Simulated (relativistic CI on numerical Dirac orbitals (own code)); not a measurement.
# Electric-dipole transitions in Lr79+

These numbers are calculated, not measured: Dirac-Coulomb-Breit CI, orbitals from a KLI potential per configuration, a model potential for QED, unscaled Slater integrals (own radial code, finite nucleus).

Configuration list (outside the closed core [Ne]): 3s2 3p6 3d6, 3s2 3p5 3d7, 3s2 3p4 3d8, 3s 3p6 3d7, 3p6 3d8, 3s 3p5 3d8, 3s2 3p6 3d5 4s, 3s2 3p6 3d5 4p, 3s2 3p4 3d7 4s, 3s2 3p6 3d5 4d, 3s2 3p5 3d6 4s, 3s2 3p6 3d5 4f, 3s2 3p6 3d4 4s2, 3s2 3p6 3d5 5s, 3s 3p6 3d6 4s, 3s2 3p5 3d5 4s2. Levels of other configurations are missing.

| λ vac (nm) | Lower | Upper | A (s⁻¹) | E lower (eV) | E upper (eV) |
| --- | --- | --- | --- | --- | --- |
| 0.53309 | 3s2 3p6 3d6 3H_5 [20] | 3s2 3p5 3d7 3F°_4 [167] | 4.45e+13 | 667.63 | 2993.42 |
| 0.53312 | 3s2 3p6 3d6 1I_6 [21] | 3s2 3p5 3d7 3G°_5 [169] | 6.54e+13 | 670.49 | 2996.14 |
| 0.53671 | 3s2 3p6 3d6 1G_4 [43] | 3s2 3p5 3d7 1G°_4 [189] | 7.12e+13 | 1012.57 | 3322.63 |
| 0.53745 | 3s2 3p6 3d6 3D_3 [10] | 3s2 3p5 3d7 3D°_2 [154] | 4.46e+13 | 349.70 | 2656.61 |
| 0.53771 | 3s2 3p6 3d6 3H_6 [6] | 3s2 3p5 3d7 3G°_5 [152] | 6.35e+13 | 332.88 | 2638.65 |
| 0.53804 | 3s2 3p6 3d6 3G_5 [8] | 3s2 3p5 3d7 3G°_5 [152] | 2.84e+13 | 334.26 | 2638.65 |
| 0.53895 | 3s2 3p6 3d6 5D_4 [4] | 3s2 3p5 3d7 3F°_4 [151] | 3.12e+13 | 323.69 | 2624.16 |
| 0.53911 | 3s2 3p6 3d6 1G_4 [12] | 3s2 3p5 3d7 3F°_3 [156] | 6.05e+13 | 371.92 | 2671.70 |
| 0.53914 | 3s2 3p6 3d6 5D_3 [5] | 3s2 3p5 3d7 3F°_4 [151] | 2.59e+13 | 324.49 | 2624.16 |
| 0.54144 | 3s2 3p6 3d6 3G_5 [8] | 3s2 3p5 3d7 3F°_4 [151] | 2.54e+13 | 334.26 | 2624.16 |
| 0.54379 | 3s2 3p6 3d6 1I_6 [21] | 3s2 3p5 3d7 3I°_6 [164] | 3.58e+13 | 670.49 | 2950.51 |
| 0.57084 | 3s2 3p5 3d7 5G°_6 [30] | 3s 3p6 3d7 5F_5 [171] | 6.60e+13 | 830.22 | 3002.19 |
| 0.57106 | 3s2 3p5 3d7 3F°_4 [35] | 3s 3p6 3d7 3D_3 [177] | 6.42e+13 | 873.69 | 3044.81 |
| 0.57123 | 3s2 3p5 3d7 5G°_6 [47] | 3s 3p6 3d7 5F_5 [194] | 5.40e+13 | 1169.59 | 3340.08 |
| 1.3341 | 3s2 3p6 3d6 3P_2 [2] | 3s2 3p5 3d7 3P°_1 [41] | 5.68e+12 | 13.88 | 943.24 |
| 1.3427 | 3s2 3p6 3d6 5D_4 [4] | 3s2 3p5 3d7 3F°_3 [68] | 3.15e+12 | 323.69 | 1247.12 |
| 1.3453 | 3s2 3p6 3d6 5D_3 [5] | 3s2 3p5 3d7 3P°_2 [67] | 4.44e+12 | 324.49 | 1246.09 |
| 1.3469 | 3s2 3p6 3d6 3F_4 [1] | 3s2 3p5 3d7 3D°_3 [39] | 8.30e+12 | 0.00 | 920.50 |
| 1.3482 | 3s2 3p6 3d6 5D_4 [4] | 3s2 3p5 3d7 3G°_3 [66] | 4.42e+12 | 323.69 | 1243.33 |
| 1.3505 | 3s2 3p6 3d6 3H_6 [6] | 3s2 3p5 3d7 3G°_5 [69] | 7.37e+12 | 332.88 | 1250.92 |
| 1.3506 | 3s2 3p6 3d6 3G_5 [8] | 3s2 3p5 3d7 3F°_4 [70] | 7.28e+12 | 334.26 | 1252.27 |
| 1.3731 | 3s2 3p6 3d6 1I_6 [21] | 3s2 3p5 3d7 1H°_5 [95] | 6.84e+12 | 670.49 | 1573.45 |
| 1.3757 | 3s2 3p6 3d6 1G_4 [12] | 3s2 3p5 3d7 3F°_3 [77] | 5.18e+12 | 371.92 | 1273.16 |
| 1.3765 | 3s2 3p6 3d6 3H_5 [20] | 3s2 3p5 3d7 3G°_4 [93] | 5.50e+12 | 667.63 | 1568.35 |
| 1.3772 | 3s2 3p6 3d6 3F_4 [1] | 3s2 3p5 3d7 3F°_4 [37] | 6.74e+12 | 0.00 | 900.26 |
| 1.4027 | 3s2 3p6 3d6 5D_3 [5] | 3s2 3p5 3d7 3D°_3 [57] | 4.15e+12 | 324.49 | 1208.41 |
| 1.4085 | 3s2 3p6 3d6 3H_6 [6] | 3s2 3p5 3d7 3H°_6 [61] | 4.13e+12 | 332.88 | 1213.14 |
| 1.4107 | 3s2 3p6 3d6 5D_4 [4] | 3s2 3p5 3d7 3F°_4 [55] | 2.70e+12 | 323.69 | 1202.57 |
| 1.4119 | 3s2 3p6 3d6 3P_2 [2] | 3s2 3p5 3d7 3P°_2 [36] | 3.66e+12 | 13.88 | 892.02 |
| 1.4652 | 3s2 3p6 3d6 3F_4 [1] | 3s2 3p5 3d7 3G°_5 [31] | 1.20e+12 | 0.00 | 846.19 |

Terms are leading LS components. Brackets give the number of a level in order of energy, since labels repeat. The list gives strong lines, with weight on those to low levels, without lines whose two gauges differ by over a factor of 2.5, among the lowest 200 of 2758 levels, so that lines to higher ones, which can be the strongest, are missing. Levels whose partners in the same complex of configurations lie outside the list can be far off, and so can their lines. Rates are taken at the computed energies, electric ones in the length gauge.

At this charge energies of transitions that change n are usually good to better than 1 %, and those within a shell (Δn = 0) to a few per cent.

LS names give the leading component of a level, which can be under half, so a name can repeat, a term be missing and a line seem to break the LS rules.

Run time: the calculation behind this took 1.7 s (wall time) on one thread (processor not recorded).
